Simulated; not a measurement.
Reactions of `[AlH2][NH][SiH2]O[SiH3]`.

Gas-phase electronic energies from the program, PBE0-D4/def2-TZVP geometries. CCSD(T)/CBS adds triple-zeta CCSD(T) − MP2 to the extrapolated MP2 energy (def2 sets, frozen cores). This one scheme is used for every species, atoms too. Functionals use def2-TZVPP. Open shells (•) are unrestricted, without spin–orbit coupling. Spin–orbit coupling would lower the free atoms: a little for Al, O, Si. def2 core potentials past Kr. For In outer-core shells are correlated without core-valence functions, so the limit isn't a true one: a few kJ/mol of doubt a bond, and 10 to 20 or more in all where bonds break to atoms. Each species was taken in one conformer, which may not be the lowest. Close contacts that the SMILES don't draw, and that count in the energies: Al···F 2.01 Å in `CB(F)[NH][AlH2]`.

| reaction | ωB97X-V (kJ/mol) | CCSD/CBS(def2) (kJ/mol) | MP2/CBS(def2) (kJ/mol) | ωB97M-V (kJ/mol) |
| --- | --- | --- | --- | --- |
| `[AlH2][NH][SiH2]O[SiH3]` + `C=C=C=N` → `C=C=C=[N][AlH2]` + `N[SiH2]O[SiH3]` | -8 | -7 | -14 | -8 |
| `[AlH2][NH][SiH2]O[SiH3]` + `N[SiH3]` → `[SiH3]N[SiH2]O[SiH3]` + `[NH2][AlH2]` | -6 | -5 | -6 | -6 |
| `[AlH2][NH][SiH2]O[SiH3]` + `[OH][InH2]` → `O[SiH2][NH][AlH2]` + `[SiH3][O][InH2]` | -1 | -2 | -2 | -1 |
| `[AlH2][NH][SiH2]O[SiH3]` + `O[BH][AlH2]` → `[AlH2][SiH2]O[SiH3]` + `OB[NH][AlH2]` | -61 | -59 | -57 | -59 |
| `[AlH2][NH][SiH2]O[SiH3]` → Al• + 8 H• + N• + O• + 2 Si• | 4311 | 4252 | 4327 | 4292 |
| `[AlH2][NH][SiH2]O[SiH3]` + `C[SiH](O)S` → `C[SiH](S)O[SiH3]` + `O[SiH2][NH][AlH2]` | 2 | 2 | 2 | 2 |
| `[AlH2][NH][SiH2]O[SiH3]` + `CB(N)F` → `CB(F)[NH][AlH2]` + `N[SiH2]O[SiH3]` | 14 | 14 | 12 | 13 |
| `[AlH2][NH][SiH2]O[SiH3]` + CH₃SH → `CS[SiH2]O[SiH3]` + `[NH2][AlH2]` | 4 | 7 | 0 | 4 |
| `[AlH2][NH][SiH2]O[SiH3]` + BH₃ → `[SiH3]O[SiH3]` + `B[NH][AlH2]` | -59 | -56 | -55 | -60 |
| `[AlH2][NH][SiH2]O[SiH3]` → `[NH2][AlH2]` + `[SiH]O[SiH3]` | 274 | 268 | 287 | 259 |

Task: Give the CCSD(T)/CBS values in the same order. (Estimate.)

Result: Computed: -6, -6, -2, -59, 4298, 2, 13, 4, -57, 269 kJ/mol.

Largest T1 diagnostic: 0.018, for Al•.

Wall times of runs on species here (4 to 14 atoms): PBE0-D4/def2-TZVPP single point (23 runs), 0.35 to 6.5 s each on 2 to 4 threads, plus one NVIDIA H100 GPU for one of the runs; wB97X-V/def2-TZVPP single point (23 runs), 0.9 to 15 s each on 2 to 4 threads, plus one NVIDIA H100 GPU for one of the runs; PBE0-D4/def2-TZVP relaxation (23 runs), 2 s to 6.5 min each on 2 to 4 threads, plus one NVIDIA H100 GPU for one of the runs; PBE0-D4/def2-TZVP vibrational analysis (19 runs), 3.5 s to 2.8 min each on 2 to 4 threads. They ran on various AMD EPYC, Arm Neoverse and Intel Xeon processors (where recorded). Some hosts and some GPUs were shared, and the program was a development build.
